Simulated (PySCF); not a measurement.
Gas-phase XPS of `C=CB(P)Br`, computed

Compound: C2H5BBrP.
SMILES with atom numbers: `[CH2:1]=[CH:2][B:3]([PH2:4])[Br:5]`

Computed with delta-SCF UKS SCAN, pcX-2 on the ionised atom, pcseg-1 elsewhere, spin-free X2C in PySCF 2.14.0. Vertical ΔSCF values, vacuum level as zero.

Q: List the computed XPS lines with their assignment.

A: 
```csv
atom(s),bonded to,level,binding energy (eV),2p1/2 (eV),above the level's lowest (eV),count
P4,2 H and B,P 2p3/2,136.32,137.21,0.00,1
B3,"Br, C and P",B 1s,196.42,–,0.00,1
C2,"C (double bond), H and B",C 1s,290.41,–,0.00,1
C1,C (double bond) and 2 H,C 1s,290.63,–,+0.22,1
P4,2 H and B,P 1s,2149.86,–,0.00,1
```

The 2 C 1s values lie within 0.22 eV of each other; Gaussian lines of 0.5 eV full width would blend them into one maximum.

Q: Which photon wavelength matches the C 1s of C2 threshold?

A: λ = hc/E = 12398.42 eV Å / 290.41 eV = 42.693 Å.

The 2p values aren't plain energy differences: one relaxed spin-free 2p hole is combined with a matrix within the shell (ground-state 2p orbital-energy differences and spin–orbit coupling). 2p3/2, the mean of its two sublevels, lies a third of the splitting below the shell's mean and 2p1/2 two thirds above it; the statistical areas are 2:1. 2p1/2 minus 2p3/2 (ligand field included): P 0.89 eV. No level of bromine is listed. The structure is a single PBE0-D3(BJ)/def2-SVP conformer in the gas phase; no vibrational or solvent corrections.

On an Arm Neoverse V1 with one thread, shared host, this took 29 s.

Conformer computed: `[CH2:1]=[CH:2][B:3]([PH2:4])[Br:5]`: C1–C2–B3–P4 179°, H–P4–B3–C2 -143°, H–P4–B3–C2 -43°.
